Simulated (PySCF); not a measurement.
Compound: C₄H₂F₅N.
Cartesian coordinates in Å at the PBE0-D3(BJ)/def2-SVP level; atoms count from 1:
```
atom  x, y, z in Å
F1     2.8271   -0.6151   -0.1292
C2     1.7710    0.1628    0.0495
F3     1.8162    1.1581   -0.8236
F4     1.8013    0.6559    1.2779
C5     0.4763   -0.6497   -0.1545
F6     0.4843   -1.6764    0.7110
F7     0.4825   -1.1410   -1.4028
C8    -0.7631    0.1534    0.0511
N9    -1.1226    1.2952    0.4072
C10   -2.1999    0.2848    0.0403
H11   -2.7993   -0.1130    0.8671
H12   -2.7329    0.4579   -0.9018
```

Computed with PySCF at PBE0/def2-SVPD, non-relativistic, on one gas-phase PBE0-D3(BJ)/def2-SVP geometry that isn't relaxed in the solvent. The solvent is an IEF-PCM continuum (cavity from Bondi-type radii × 1.2), and excitations are vertical TDDFT with non-equilibrium linear response and a frozen core. Specific hydrogen bonds and non-electrostatic terms are outside this model.

```tsv
run	E − E(gas) (kJ/mol)	HOMO (eV)	HOMO–LUMO gap (eV)	dipole (D)	lowest singlet (eV)	static polarisability (au)
gas	0.00	-8.86	7.14	1.88	5.11	55.7
P	-9.42	-8.75	7.13	2.28	5.09	65.5
Q	-10.92	-8.74	7.14	2.34	5.09	67.2
```

**Question.** The runs were made in chloroform and tetrahydrofuran. Which run belongs to which solvent?

**Answer.** P = chloroform, Q = tetrahydrofuran. The dielectric constants are 4.711 (chloroform), 7.426 (tetrahydrofuran), and the energy falls further as ε rises. The optical constants n² used for the excitations are 2.09, 1.97 in the same order. In this model the ground state sees the solvent through ε alone.

**Question.** How constant is the ratio of the lowering to (ε − 1)/(2ε + 1)?

**Answer.** 
```
        solvent  (ε − 1)/(2ε + 1)  E − E(gas) (kJ/mol)  ratio (kJ/mol)  polarisation term (kJ/mol)
     chloroform             0.356                -9.42           -26.5                      -10.60
tetrahydrofuran             0.405               -10.92           -26.9                      -12.51
```

The ratio changes by +1.8 % in size from chloroform to tetrahydrofuran. The polarisation term is half the interaction of the solute with the induced surface charges.

Hardware: Arm Neoverse N1, one thread, no GPU, shared host. Cost: 67 s wall, 0.99 GiB resident at most. This is the whole response run at PBE0/def2-SVPD in tetrahydrofuran, SCF included.
